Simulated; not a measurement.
Problem. Md4+, 97 electrons, occupied as [Rn] 5f11 (the NIST ground configuration). Calculated with a radial shooting solver on a logarithmic mesh with Libxc functionals: Dirac Kohn-Sham, LDA (Slater exchange, Perdew-Wang correlation), spin-unpolarised, spherical densities, finite nucleus; open shells fill j = l - 1/2 first; Fermi nuclear charge, rms radius 5.89 fm (estimated from 0.836 A^(1/3) + 0.57 fm). Some entries of the table are withheld. Estimate them.

| orbital | occ. | eigenvalue (eV) | <r^2> (bohr^2) | <r> (bohr) |
|---|---|---|---|---|
| 1s1/2 | 2 | -145709.1 | 0.0001992 | 0.01182 |
| 2s1/2 | 2 | -28271.05 | 0.002885 | 0.04868 |
| 2p1/2 | 2 | -27406.27 | 0.001935 | 0.03878 |
| 2p3/2 | 4 | -21254.58 | 0.003090 | 0.05032 |
| 3s1/2 | 2 | -7376.452 | 0.01876 | 0.1274 |
| 3p1/2 | 2 | -6968.746 | 0.01664 | 0.1189 |
| 3p3/2 | 4 | -5517.266 | 0.02265 | 0.1395 |
| 3d3/2 | 4 | -4872.299 | 0.01679 | (1) |
| 3d5/2 | 6 | -4595.387 | 0.01836 | (2) |
| 4s1/2 | 2 | -2010.249 | 0.08541 | 0.2747 |
| 4p1/2 | 2 | -1818.952 | (3) | (4) |
| 4p3/2 | 4 | -1422.871 | (5) | (6) |
| 4d3/2 | 4 | -1119.995 | 0.1063 | 0.3038 |
| 4d5/2 | 6 | -1050.067 | 0.1141 | 0.3150 |
| 4f5/2 | 6 | -650.5615 | 0.1025 | 0.2971 |
| 4f7/2 | 8 | -631.0114 | 0.1060 | 0.3024 |
| 5s1/2 | 2 | -500.9662 | 0.3462 | (7) |
| 5p1/2 | 2 | -420.9651 | (8) | 0.5716 |
| 5p3/2 | 4 | -316.6180 | (9) | 0.6535 |
| 5d3/2 | 4 | -199.1981 | 0.5745 | 0.7112 |
| 5d5/2 | 6 | -183.7435 | 0.6198 | 0.7388 |
| 6s1/2 | 2 | -107.4545 | 1.616 | 1.204 |
| 6p1/2 | 2 | -82.5565 | 1.949 | 1.319 |
| 6p3/2 | 4 | -64.6967 | 2.684 | 1.549 |
| 5f5/2 | 6 | -53.8028 | 1.166 | 0.9887 |
| 5f7/2 | 5 | -51.4081 | 1.231 | 1.015 |
| 6d3/2 | 0 | (10) | 4.637 | 2.028 |
| 6d5/2 | 0 | (11) | 5.009 | 2.109 |
| 7s1/2 | 0 | -34.7118 | 7.832 | 2.660 |

Solution. 
(1) 3d3/2 <r> (bohr): 0.1196
(2) 3d5/2 <r> (bohr): 0.1255
(3) 4p1/2 <r^2> (bohr^2): 0.08400
(4) 4p1/2 <r> (bohr): 0.2713
(5) 4p3/2 <r^2> (bohr^2): 0.1096
(6) 4p3/2 <r> (bohr): 0.3106
(7) 5s1/2 <r> (bohr): 0.5561
(8) 5p1/2 <r^2> (bohr^2): 0.3673
(9) 5p3/2 <r^2> (bohr^2): 0.4796
(10) 6d3/2 eigenvalue (eV): -36.6208
(11) 6d5/2 eigenvalue (eV): -35.0736

The calculation behind this needed 0.19 s (wall time) on one thread (processor not recorded).
